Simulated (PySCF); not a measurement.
Atoms are numbered as in `[F:1][C:2]([F:3])([F:4])[Si@H:5]1[CH2:6][C@@H:7]([Cl:8])[CH2:9]1`. Hydrogens are named by the atom that carries them. Ha(C6), Ha(C9) are cis to C2 on the ring; Hb(C6), Hb(C9) are trans to C2 on the ring.

A single conformation, fast rotation and ring inversion assumed for equivalent nuclei, no solvent model, non-relativistic. Coordinates at the GFN2-xTB level; σ from GIAO-PBE0/pcSseg-1; PySCF.

Referencing at the same level of theory: 13C and 1H and 29Si against TMS; CFCl3 for 19F; HCl for 35Cl.

| atoms | nucleus | count | δ (ppm) |
| --- | --- | --- | --- |
| Hb(C6)/Hb(C9) | 1H | 2 | 2.28 |
| H(Si5) | 1H | 1 | ? |
| C6/C9 | 13C | 2 | 30.6 |
| Cl8 | 35Cl | 1 | ? |
| C2 | 13C | 1 | 138.1 |
| C7 | 13C | 1 | 55.8 |
| H(C7) | 1H | 1 | 4.37 |
| Si5 | 29Si | 1 | -31.8 |
| Ha(C6)/Ha(C9) | 1H | 2 | ? |
| F1/F3/F4 | 19F | 3 | -75.5 |

Fill in the missing shifts.

## Answers


- H(Si5): 4.70 ppm, hydrogen on a silicon bonded to 3 C, in a 4-membered ring
- Ha(C6)/Ha(C9): 2.34 ppm, hydrogen on an sp3 CH2 bonded to Si
- Cl8: 260 ppm, chlorine bonded to C

Carbons that carry Cl, above all several Cl atoms, come out too deshielded, partly because spin–orbit coupling is missing. Shifts are as computed. Against solution values, carbons near 30 ppm lie about +3 ppm off and those near 130 ppm about +5 ppm; carbons on Cl a further +6 ppm. Of 1309 compounds with measured shifts, 239 miss one by over three times the rms of a fit or turn the order of signals round; such compounds aren't used in these exercises. Unscaled 19F shifts against computed CFCl3 carry errors that often reach 10 to 50 ppm.

The PBE0/pcSseg-1 NMR shielding run behind this (15 atoms in its input) took 73 s of wall time on one thread of Arm Neoverse N1, with a peak memory of 0.86 GiB. The host was shared with other jobs.
